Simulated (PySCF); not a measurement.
cis-PtCl2(CNMe)2, C4H6Cl2N2Pt (singlet state).
Geometry (PBE0-D3(BJ)/def2-SVP, Å), atoms numbered from 1 in this order:
```
atom  x, y, z in Å
Pt1    1.2084    1.2602   -0.0094
Cl2    3.5427    1.2747   -0.0351
Cl3    1.0997    3.5926   -0.0282
C4    -0.6972    1.3442    0.0058
N5    -1.8563    1.4560    0.0089
C6    -3.2342    1.7307    0.0192
H7    -3.3896    2.8193   -0.0001
H8    -3.6953    1.3180    0.9281
H9    -3.7158    1.2837   -0.8624
C10    1.3864   -0.6389    0.0026
N11    1.5519   -1.7915    0.0054
C12    1.8750   -3.1587    0.0028
H13    2.9662   -3.2768   -0.0627
H14    1.4074   -3.6562   -0.8592
H15    1.5180   -3.6334    0.9283
```

Theory: PBE0-D3(BJ)/def2-SVP geometry optimisation, gas phase, def2 core potentials past Kr (PySCF 2.14.0).

Masses are those of the commonest isotopes; rigid-rotor values at the optimised geometry. 

(1) What are A, B and C (GHz)?

(2) Classify the top.

(3) Is it planar, by Δ = Ic − Ia − Ib?

(4) List the rotational levels J(Ka,Kc) to J = 2 (cm⁻¹).

(5) Which lines would a microwave search look for?

Results:

(1) Ia = 557.30, Ib = 797.06, Ic = 1347.89 u·Å²; 505379 MHz·u·Å²/I gives 906.8, 634.1 and 374.9 MHz, that is A = 0.9068, B = 0.6341, C = 0.3749 GHz.

(2) An asymmetric top; Ray's κ = -0.026.

(3) Not planar: Δ = Ic − Ia − Ib = -6.47 u·Å². For a rigid frame Δ = −2 Σ m c², so Σ m c² = 3.24 u·Å² lies off the ab plane, practically all of it from hydrogen. The atom farthest from that plane is 0.91 Å away.

(4) Above 0(0,0):
J = 1: 1(0,1) 0.0337, 1(1,1) 0.0428, 1(1,0) 0.0514
J = 2: 2(0,2) 0.0971, 2(1,2) 0.1014, 2(1,1) 0.1274, 2(2,1) 0.1547, 2(2,0) 0.1585

(5) The dipole components are |μa| = 0.02 D, |μb| = 11.80 D, |μc| = 0.00 D. The squared components, which scale the intensities, stand as 0.00 : 1.00 : 0.00 (a : b : c). Some lines, for components of 0.1 D or more:

```json
{"type": "b", "branch": "Q", "J(Ka,Kc)": "1(1,0) ← 1(0,1)", "MHz": "532", "lower level (cm⁻¹)": "0.034"}
{"type": "b", "branch": "Q", "J(Ka,Kc)": "2(1,1) ← 2(0,2)", "MHz": "908", "lower level (cm⁻¹)": "0.097"}
{"type": "b", "branch": "Q", "J(Ka,Kc)": "2(2,0) ← 2(1,1)", "MHz": "935", "lower level (cm⁻¹)": "0.127"}
{"type": "b", "branch": "R", "J(Ka,Kc)": "1(1,1) ← 0(0,0)", "MHz": "1282", "lower level (cm⁻¹)": "0.000"}
{"type": "b", "branch": "Q", "J(Ka,Kc)": "2(2,1) ← 2(1,2)", "MHz": "1596", "lower level (cm⁻¹)": "0.101"}
{"type": "b", "branch": "Q", "J(Ka,Kc)": "3(3,0) ← 3(2,1)", "MHz": "1629", "lower level (cm⁻¹)": "0.272"}
{"type": "b", "branch": "Q", "J(Ka,Kc)": "3(2,2) ← 3(1,3)", "MHz": "2046", "lower level (cm⁻¹)": "0.187"}
{"type": "b", "branch": "Q", "J(Ka,Kc)": "3(3,1) ← 3(2,2)", "MHz": "2074", "lower level (cm⁻¹)": "0.256"}
{"type": "b", "branch": "R", "J(Ka,Kc)": "3(0,3) ← 2(1,2)", "MHz": "2532", "lower level (cm⁻¹)": "0.101"}
{"type": "b", "branch": "R", "J(Ka,Kc)": "3(1,3) ← 2(0,2)", "MHz": "2707", "lower level (cm⁻¹)": "0.097"}
{"type": "b", "branch": "R", "J(Ka,Kc)": "2(2,1) ← 1(1,0)", "MHz": "3095", "lower level (cm⁻¹)": "0.051"}
{"type": "b", "branch": "R", "J(Ka,Kc)": "2(2,0) ← 1(1,1)", "MHz": "3471", "lower level (cm⁻¹)": "0.043"}
{"type": "b", "branch": "R", "J(Ka,Kc)": "3(2,1) ← 2(1,2)", "MHz": "5104", "lower level (cm⁻¹)": "0.101"}
```

Stationary, but not proved a minimum. No vibrational averaging or centrifugal distortion is included, and the geometry carries the error of its method. A rigid rotor knows nothing of internal rotation, which can split or shift real lines. Quadrupole hyperfine structure (14N, 35Cl) is left out.

The PBE0-D3(BJ)/def2-SVP geometry optimisation behind this (15 atoms in its input) needed 4.5 min of wall time on one thread of Intel Xeon Platinum 8259CL, with a peak memory of 0.81 GiB. The host was shared with other jobs.
